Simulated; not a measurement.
H2BO3, charge -1, singlet, at a GFN2-xTB geometry (a state made from the parent by changing its charge) (a gas-phase anion, which may not be bound at this level); the program with MP2/STO-3G.

Here is a job for the program.
Input:
```yaml
crystal:
  periodic: [false, false, false]
  atoms:
    - {symbol: O, position_ang: [1.38853713, -0.51590583, 0.01051031]}
    - {symbol: B, position_ang: [0.20908749, -0.07768568, 0.00158265]}
    - {symbol: O, position_ang: [-1.00172711, -0.92452147, -0.01805196]}
    - {symbol: O, position_ang: [-0.15521681, 1.35437970, 0.00929466]}
    - {symbol: H, position_ang: [-1.79094674, -0.38149600, -0.00178848]}
    - {symbol: H, position_ang: [-1.10723642, 1.45830523, -0.02014885]}
basis:
  gaussian:
    orbitals: STO-3G
total_charge: -1
magnetization: {spin_polarized: false}
correlation: {method: mp2}
```

The log (banner, timings and long lists left out):

```
Functional definition: HF
311 factors; integrals over basis functions are off by at most 3.5e-5 eV
mean field evaluation 1: about -6716.9048 eV, gradient 3.4e1 eV
mean field evaluation 2: about -6717.0188 eV, gradient 3.4e1 eV
mean field evaluation 4: about -6721.2891 eV, gradient 2.5e0 eV
mean field evaluation 8: about -6721.3220 eV, gradient 9.0e-2 eV
mean field -6721.32201222 eV, -247.0040280734 hartree, gradient 2.2e-6 eV, S^2 0.000000; 0 other end points of the search recorded, 0 dependent functions left out
4 core orbitals not correlated
reference -6721.32201222 eV, -247.0040280734 hartree; 12, 12 occupied and 6, 6 virtual orbitals, 311 factors
second order -4.24239907 eV of doubles, -0.00000000 eV of singles
Total energy: -6725.56441129 eV, -247.1599333635 hartree
```
